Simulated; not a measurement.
All-electron atom: Np74+ in [Ar] 3d1. Calculated with a radial shooting solver on a logarithmic mesh with Libxc functionals: scalar-relativistic Kohn-Sham, PBE, spin-unpolarised, spherical densities, point nucleus.

Unscreened Slater integrals over Kohn-Sham orbitals (hartree).

integral     value
F0(3d,3d)   7.2221
F2(3d,3d)   3.7453
F4(3d,3d)   2.4261
F0(3d,3p)   6.7094
F2(3d,3p)   3.2132
G1(3d,3p)   3.3928
G3(3d,3p)   2.2856
F0(3d,3s)   6.7671
G2(3d,3s)   2.7787
F0(3d,2p)   9.1119
F2(3d,2p)   2.7965
G1(3d,2p)   2.6610
G3(3d,2p)   1.5325
F0(3p,3p)   6.4239
F2(3p,3p)   3.1922
F0(3p,3s)   6.4569
G1(3p,3s)   4.2009
F0(3p,2p)   8.5208
F2(3p,2p)   2.2012
G0(3p,2p)  0.89447
G2(3p,2p)  0.98854
F0(3s,3s)   6.5062
F0(3s,2p)   8.4854
G1(3s,2p)  0.90531
F0(2p,2p)   17.465
F2(2p,2p)   8.2012

Derived for the open shells (J is the average intra-shell exchange parameter used in DFT+U). 3d: Racah B = F2/49 - 5 F4/441 = 0.04893 hartree, C = 35 F4/441 = 0.1925 hartree, C/B = 3.94, F4/F2 = 0.648, J = (F2 + F4)/14 = 0.4408 hartree.

The run behind this took 0.11 s on one thread (processor not recorded).
